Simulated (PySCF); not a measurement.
H5B3N3, charge -1, singlet, at a GFN2-xTB geometry (a state made from the parent by changing its charge) (in this run its highest filled SCF level lies above zero, so its values depend strongly on the basis, on diffuse functions most of all). Base run: HF/STO-3G in PySCF.

Here is a job for PySCF.
```python
from pyscf import gto, scf

mol = gto.Mole()
mol.atom = '''
    B    -0.90282042    1.08164098    0.28505070
    N    -1.49487242   -0.14062443    0.03058787
    B    -0.69616374   -1.23205932   -0.25233251
    N     0.76741479   -1.10795947   -0.28538343
    B     1.38682116    0.13045991   -0.02837694
    N     0.55835230    1.23267596    0.25825577
    H    -1.52290935    2.09006731    0.54150788
    H    -1.12727750   -2.33937354   -0.48728013
    H     1.33487180   -1.92061508   -0.49489597
    H     2.58747553    0.24340690   -0.05294456
    H     0.97239181    2.13766211    0.44768506
'''
mol.basis = 'sto-3g'
mol.charge = -1
mol.verbose = 4
mol.build()

mf = scf.RHF(mol)
mf.kernel()
mf.analyze()
```

Variants of this job, named by their change:

| change | E (Eh) | HOMO (eV) | HOMO-LUMO gap (eV) | core-seconds (rough) | outcome |
|---|---|---|---|---|---|
| base | -237.37667 | 0.04 | 14.98 | 1 | converged |
| functional = wb97m_v | - | - | - | - | cut at the time limit |
| functional = bhandhlyp | -238.74609 | 2.32 | 9.33 | 5 | converged |
| functional = lc_wpbe | -238.69605 | 1.11 | 11.59 | 10 | converged |
| functional = hse06 | -238.62119 | 4.21 | 5.76 | 20 | converged |
| functional = tpssh | -238.94116 | 4.56 | 5.20 | 7 | converged |
| functional = x3lyp | -238.75372 | 4.01 | 6.21 | 4 | converged |
| functional = camb3lyp | -238.72038 | 2.47 | 9.13 | 8 | converged |
| functional = m062x | -238.87586 | 2.29 | 9.03 | 7 | converged |
| functional = m06 | -238.65398 | 4.11 | 6.34 | 6 | converged |
| functional = mn12l | -238.01866 | 4.82 | 5.38 | 5 | converged |
| functional = pbe0; dispersion = d3bjm | -238.61161 | 3.80 | 6.55 | 6 | converged |
| functional = bp86 | -238.85901 | 5.25 | 3.89 | 4 | converged |

Totals shift with the method and basis; they matter in differences.
